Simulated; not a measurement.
Reactions of `CO[SiH](F)O[SiH2]F`.

Calculated with an electronic-structure code (gas phase, PBE0-D4/def2-TZVP geometries, no zero-point term in ΔE). CBS: MP2 limit from def2 TZ/QZ plus the TZ coupled-cluster correction, frozen cores. This one scheme is used for every species. DFT in def2-TZVPP. Elements past krypton have def2 core potentials. For Se, Sn outer-core shells are correlated without core-valence functions, which leaves a few kJ/mol of doubt a bond. Scalar relativity is left out up to krypton. Each species was taken in one conformer, which may not be the lowest.

| reaction | MP2/CBS(def2) (kcal/mol) | PBE-D4 (kcal/mol) | CCSD(T)/CBS(def2) (kcal/mol) |
| --- | --- | --- | --- |
| `CO[SiH](F)O[SiH2]F` + `[SiH3]OBS` → `F[SiH2]OBS` + `CO[SiH](F)O[SiH3]` | -0.1 | 0.1 | 0.0 |
| `CO[SiH](F)O[SiH2]F` + `C[Si]O` → `CO[Si]C` + `O[SiH](F)O[SiH2]F` | -0.6 | -0.6 | -0.3 |
| `CO[SiH](F)O[SiH2]F` + H₂Se → `CO[SiH](F)[SeH]` + `O[SiH2]F` | 15.9 | 13.4 | 17.2 |
| `CO[SiH](F)O[SiH2]F` + `C[SiH2]O` → `C[SiH2]O[SiH2]F` + `CO[SiH](O)F` | -1.4 | -1.3 | -1.2 |
| `CO[SiH](F)O[SiH2]F` + `[CH3][SnH]([NH2])[OH]` → `[NH2][SnH]([OH])[SiH2]F` + `CO[SiH](F)OC` | 53.0 | 42.1 | 50.4 |
| `CO[SiH](F)O[SiH2]F` + `C#CC=O` → `C#C[SiH](F)OC` + `O=CO[SiH2]F` | 15.6 | 13.0 | 15.5 |
| `CO[SiH](F)O[SiH2]F` + `[OH][SnH]([OH])[OH]` → `[CH3][Sn]([OH])([OH])[OH]` + `O[SiH](F)O[SiH2]F` | -27.1 | -22.7 | -24.8 |
| `CO[SiH](F)O[SiH2]F` + `[SiH3]C=S` → `F[SiH2]C=S` + `CO[SiH](F)O[SiH3]` | 4.3 | 4.6 | 4.6 |
| `CO[SiH](F)O[SiH2]F` + `CN([SiH3])[SiH](O)O` → `CN([SiH2]F)[SiH](O)O` + `CO[SiH](F)O[SiH3]` | -0.2 | -0.3 | -0.2 |
| `CO[SiH](F)O[SiH2]F` + CH₃NH₂ → `CN[SiH](F)OC` + `O[SiH2]F` | 14.2 | 12.6 | 14.7 |

Largest T1 diagnostic: 0.016, for `C#CC=O`.

Wall times of runs on species here (3 to 15 atoms): PBE-D4/def2-TZVPP single point (27 runs), 0.8 to 9.5 s each on 2 to 4 threads, plus one NVIDIA H100 GPU for 6 of the runs; PBE0-D4/def2-TZVP vibrational analysis (19 runs), 4.5 s to 6.7 min each on 2 to 4 threads, plus one NVIDIA H100 GPU for one of the runs. They ran on various AMD EPYC, Arm Neoverse and Intel Xeon processors (where recorded). Some hosts and some GPUs were shared, so the times are rough. The program was a development build.
